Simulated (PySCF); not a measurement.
C₇H₆F₃O (charge +1).
SMILES with atom numbers: `[CH3:1][c:2]1[cH:3][cH:4][cH:5][c:6]([C:7]([F:8])([F:9])[F:10])[o+:11]1` (hydrogens: H12, H13, H14 on C1; H15 on C3; H16 on C4; H17 on C5)

Computed with PBE0-D3(BJ)/def2-SVP geometry optimisation, gas phase in PySCF 2.14.0.

(1) List the bond lengths, angles and torsions at this level.

## Answers

(1) 
```csv
bond,length (Å),order
C1–C2,1.474,single
C2–C3,1.390,aromatic
C3–C4,1.390,aromatic
C4–C5,1.403,aromatic
C5–C6,1.369,aromatic
C6–C7,1.531,single
"C7–F8, C7–F9, C7–F10",1.320,single
C6–O11,1.320,aromatic
C2–O11,1.327,aromatic
"C1–H12, C1–H13, C1–H14",1.100,single
C3–H15,1.092,single
C4–H16,1.093,single
C5–H17,1.092,single
```

Bonds in one row agree within 0.01 Å and their mean is given. Orders are formal, as drawn. A selection of angles:
```csv
angle,degrees
C1–C2–C3,126.8
C1–C2–O11,114.8
C3–C2–O11,118.4
C2–C3–C4,119.3
C3–C4–C5,119.9
C4–C5–C6,117.5
C5–C6–C7,124.8
C5–C6–O11,121.1
C7–C6–O11,114.1
C6–C7–F8,108.9
C6–C7–F10,110.5
F8–C7–F9,109.0
C2–O11–C6,123.9
```

Dihedral angles: C5–C6–C7–F8 -62° (synclinal). The mirror-image conformer, all signs reversed, is as good.

C2 (substituted aromatic carbon) is planar (angles 126.8°, 118.4° and 114.8°, sum 360.0°, 0.00 Å off the plane of its three neighbours). C4 (aromatic CH carbon) is planar (angles 120.1°, 120.0° and 119.9°, sum 360.0°, 0.00 Å off the plane of its three neighbours). C6 (substituted aromatic carbon) is planar (angles 124.8°, 121.1° and 114.1°, sum 360.0°, 0.00 Å off the plane of its three neighbours). The C–C distances run from 1.369 Å (C5–C6, aromatic) to 1.531 Å (C6–C7, drawn single), a spread of 0.162 Å. C5 (aromatic CH carbon) is planar (angles 122.4°, 120.2° and 117.5°, sum 360.0°, 0.00 Å off the plane of its three neighbours). The 6-membered ring C2–C3–C4–C5–C6–O11 has internal angles of 117.5° to 123.9° (sum 720°, against 720° for a flat polygon); it is planar, 0.00 Å rms from its mean plane, widest ring torsion 0°. C3 (aromatic CH carbon) is planar (angles 121.6°, 119.3° and 119.1°, sum 360.0°, 0.00 Å off the plane of its three neighbours).

Point group: near Cs, missed by 0.11 Å at most; the miss may be what the optimiser left on a soft mode. Whether it is a minimum is left open (no frequencies).

The run took 2.9 min of wall time on an Intel Xeon at 2.70 GHz with one thread, no GPU, on a shared host, and the process peaked at 0.78 GiB of memory. That covers the optimisation of the geometry.
